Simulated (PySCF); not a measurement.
Match each property card to its molecule.

Structures:
1. `[H][Ga-]([H])([H])[Br]`
2. `F[C@@H]1C[C@H](F)OCO1`
3. `CCOC1=CO[BH2-][O+]=C1`
4. `CCC[SiH2]O[SiH3]`

Card P (geometry PBE0-D3(BJ)/def2-SVP):
* Rotational constants A, B, C: 2.921, 2.241, 1.755 GHz
* Static isotropic polarisability (CAM-B3LYP/def2-SVPD): 54.5 au
* HOMO energy (CAM-B3LYP/def2-SVPD): -10.07 eV
* Strongest line among the 6 lowest singlet transitions (TDDFT CAM-B3LYP/def2-SVPD): S3 at 9.05 eV (137 nm, f = 0.033)
* Dipole moment (CAM-B3LYP/def2-SVPD): 2.22 D
* Point group: Cs
* Lowest singlet excitation (TDDFT CAM-B3LYP/def2-SVPD): 8.11 eV (153 nm, f = 0.001)

Card Q (geometry PBE0-D3(BJ)/def2-SVP):
- Rotational constants A, B, C: 4.558, 0.911, 0.782 GHz
- Static isotropic polarisability (CAM-B3LYP/def2-SVPD): 87.6 au
- Lowest triplet excitation (Tamm–Dancoff) (TDA CAM-B3LYP/def2-SVPD): 2.10 eV
- Vertical ionisation energy (ΔSCF CAM-B3LYP/def2-SVPD): 8.67 eV
- Lowest singlet excitation (TDDFT CAM-B3LYP/def2-SVPD): 3.53 eV (352 nm, f = 0.058)
- Strongest line among the 10 lowest singlet transitions (TDDFT CAM-B3LYP/def2-SVPD): S1 at 3.53 eV (352 nm, f = 0.058)
- Point group: C1

Card R (geometry PBE0-D3(BJ)/def2-SVP):
* Rotational constants A, B, C: 9.824, 0.691, 0.664 GHz
* Static isotropic polarisability (CAM-B3LYP/def2-SVPD): 94.3 au
* Dipole moment (CAM-B3LYP/def2-SVPD): 0.70 D
* Lowest singlet excitation (TDDFT CAM-B3LYP/def2-SVPD): 7.29 eV (170 nm, f = 0.001)
* 13C chemical shifts (computed TMS as zero) by class (GIAO B97-2/pcSseg-1): 20.3 (1 C), 18.3 (1 C), 17.1 (1 C) ppm

Card S (geometry PBE0-D3(BJ)/def2-SVP):
* Rotational constants A, B, C: 69.848, 2.124, 2.124 GHz
* HOMO energy (B3LYP/pcSseg-1 (pcSseg-2 on Ga)): -2.11 eV
* Isotropic shieldings of nuclei other than C and H, by class (GIAO B3LYP/pcSseg-1 (pcSseg-2 on Ga)): 1531 (1 Ga), 3005 (1 Br) ppm
* Point group: C3v

All species are isolated and taken at one optimised geometry, non-relativistic unless stated; the electronic structure was computed with PySCF and density fitting. NMR classes are plain means over equivalent atoms (diastereotopic ones count apart unless rotation or inversion swaps them), as if these changed places fast.

**Question.** Which card belongs to which structure?

**Answer.** P = 2, Q = 3, R = 4, S = 1. What ties each card to its structure:
- 1 (card S), [BrGaH3]-, monoisotopic mass 150.9 u, 2 heavy atoms: point group C3v; a HOMO at -2.11 eV for the only species of charge -1; a prolate symmetric top with C = 2.124 GHz, the highest such constant on the cards.
- 2 (card P), C4H6F2O2, monoisotopic mass 124.0 u, 8 heavy atoms: point group Cs; an asymmetric top with C = 1.755 GHz; polarisability 54.5 au for 64 electrons, the smallest shown; dipole 2.22 D.
- 3 (card Q), C5H9BO3, monoisotopic mass 128.1 u, 9 heavy atoms: point group C1; an asymmetric top with C = 0.782 GHz; polarisability 87.6 au for 68 electrons.
- 4 (card R), C3H12OSi2, monoisotopic mass 120.0 u, 6 heavy atoms: 3 C in 3 classes; the least shielded carbon (20.3 ppm) is a methyl carbon; an asymmetric top with C = 0.664 GHz, the lowest such constant on the cards; polarisability 94.3 au for 66 electrons, the largest shown; dipole 0.70 D.

Wall times: B3LYP/pcSseg-1 Ga:pcSseg-2 NMR shielding (5 atoms), 5.2 s; B97-2/pcSseg-1 NMR shielding (18 atoms), 17 s; PBE0-D3(BJ)/def2-SVP geometry optimisation (4 runs, 5 to 18 atoms), 10 s to 6.2 min each; TDDFT CAM-B3LYP/def2-SVPD (3 runs, 14 to 18 atoms), 43 s to 8.6 min each. They ran on one thread of Arm Neoverse V2 or Intel Xeon at 2.5 GHz (where recorded). This isn't a like-for-like benchmark. Some hosts were shared with other jobs.
